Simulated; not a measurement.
Total energies of Cu(amdMe)(CNtBu) (C9H18CuN3) from the program at PBE-D4/def2-TZVP, gas phase (1 Eh = 27.2114 eV = 2625.5 kJ/mol). The reference geometry is relaxed at PBE-D4/def2-SVP.

```xyz
31

Cu   -0.401    0.269   -0.722
N    -1.017    1.864   -1.845
C    -1.040    3.292   -1.983
C    -1.585    1.035   -2.729
C    -2.308    1.503   -3.972
N    -1.427   -0.256   -2.412
C    -1.932   -1.328   -3.221
H    -0.576    3.665   -2.931
H    -0.470    3.754   -1.152
H    -2.068    3.736   -1.942
H    -1.603    1.560   -4.829
H    -2.743    2.512   -3.835
H    -3.116    0.804   -4.258
H    -1.646   -2.300   -2.770
H    -1.533   -1.334   -4.267
H    -3.049   -1.341   -3.313
C     0.448   -0.288    0.752
N     1.009   -0.658    1.733
C     1.677   -1.103    2.920
C     1.006   -2.407    3.396
C     3.159   -1.350    2.572
C     1.548   -0.002    3.993
H     1.080   -3.192    2.619
H     1.505   -2.773    4.316
H    -0.065   -2.237    3.621
H     3.702   -1.696    3.473
H     3.637   -0.420    2.208
H     3.253   -2.124    1.785
H     0.484    0.196    4.225
H     2.011    0.941    3.644
H     2.057   -0.323    4.924
```

```json
{"state": "charge 0 singlet", "geometry": "reference", "energy (Eh)": "-2157.89210"}
{"state": "charge 1 doublet", "geometry": "reference", "energy (Eh)": "-2157.66178"}
{"state": "charge 1 doublet", "geometry": "relaxed at PBE-D4/def2-SVP", "energy (Eh)": "-2157.66777"}
{"state": "charge -1 doublet", "geometry": "reference", "energy (Eh)": "-2157.85797"}
{"state": "charge -1 doublet", "geometry": "relaxed at PBE-D4/def2-SVP", "energy (Eh)": "-2157.88970"}
{"state": "free Cu atom (doublet)", "geometry": "–", "energy (Eh)": "-1640.24447"}
{"state": "free N atom (quartet)", "geometry": "–", "energy (Eh)": "-54.53214"}
{"state": "free C atom (triplet)", "geometry": "–", "energy (Eh)": "-37.79597"}
{"state": "free H atom (doublet)", "geometry": "–", "energy (Eh)": "-0.49962"}
```

Single mean-field runs in def2-TZVP are fitted with def2-universal-jkfit.

**Question.** Work out the vertical ionisation energy to the doublet.

**Answer.** E(charge 1 doublet) − E(charge 0 singlet) = -2157.66178 − (-2157.89210) = 0.23032 Eh = 6.27 eV. For comparison, −ε of the highest occupied level is 3.64 eV at this level, 2.63 eV less.

**Question.** Work out the vertical electron affinity, to the doublet.

**Answer.** E(charge 0 singlet) − E(charge -1 doublet) = -2157.89210 − (-2157.85797) = -0.03413 Eh = -0.93 eV; negative, so the extra electron isn't bound. The basis lacks diffuse functions, which makes affinities too small.

**Question.** Give the fundamental gap IE − EA, the Mulliken electronegativity (IE + EA)/2 and the hardness (IE − EA)/2.

**Answer.** From the values in Eh: IE − EA = 0.23032 − (-0.03413) = 0.26445 Eh = 7.20 eV; (IE + EA)/2 = 2.67 eV; (IE − EA)/2 = 3.60 eV. The HOMO–LUMO gap of the same run is 2.36 eV, 4.84 eV smaller than the fundamental gap.

**Question.** How much does the charge 1 doublet relax, and what is the adiabatic ionisation energy?

**Answer.** Relaxation: -2157.66178 − (-2157.66777) = 0.00599 Eh = 0.16 eV. Adiabatic ionisation energy: 0.22433 Eh = 6.10 eV, without zero-point energy. 

**Question.** How much does the charge -1 doublet relax, and what is the adiabatic electron affinity?

**Answer.** Relaxation: -2157.85797 − (-2157.88970) = 0.03173 Eh = 0.86 eV. Adiabatic electron affinity: -0.00240 Eh = -0.07 eV, without zero-point energy. 

**Question.** What is the binding energy per atom against free atoms?

**Answer.** Atoms: 1 × (-1640.24447) + 3 × (-54.53214) + 9 × (-37.79597) + 18 × (-0.49962) = -2152.99778 Eh. Binding: -2152.99778 − (-2157.89210) = 4.89432 Eh = 133.18 eV, or 4.30 eV for each of 31 atoms (no zero-point energy, no counterpoise term).

At PBE-D4/def2-TZVP the highest occupied level of the charge -1 doublet lies above zero (up to 2.80 eV). By energy differences it is unbound by 0.93 eV (vertical, to the charge 0 singlet, at PBE-D4/def2-TZVP) and held by the finite basis. At PBE-D4/def2-TZVP the highest occupied level of the relaxed charge -1 doublet lies above zero (up to 1.68 eV). Energy differences put its binding near zero (-0.07 eV; each at its own geometry, to the charge 0 singlet, at PBE-D4/def2-TZVP), which leaves it undecided. At PBE-D4/def2-TZVP the gap within one spin of the charge -1 doublet nearly closes, so an electron or hole may be smeared out by delocalisation error.

Cost: 5 timed runs behind this (PBE-D4/def2-TZVP single point; inputs of 31 atoms) took 4.2 to 11 s of wall time each (median 4.9 s), on one NVIDIA H100 GPU, with 2 threads of AMD EPYC 7R13. Launch command: `dft run in.yaml --threads 2 --pin off --events-out ev --progress --plain --max-ram 32768MiB --backend cuda --devices 0, --max-vram 18GiB`. The hosts and some GPUs were shared, and the program was a development build.
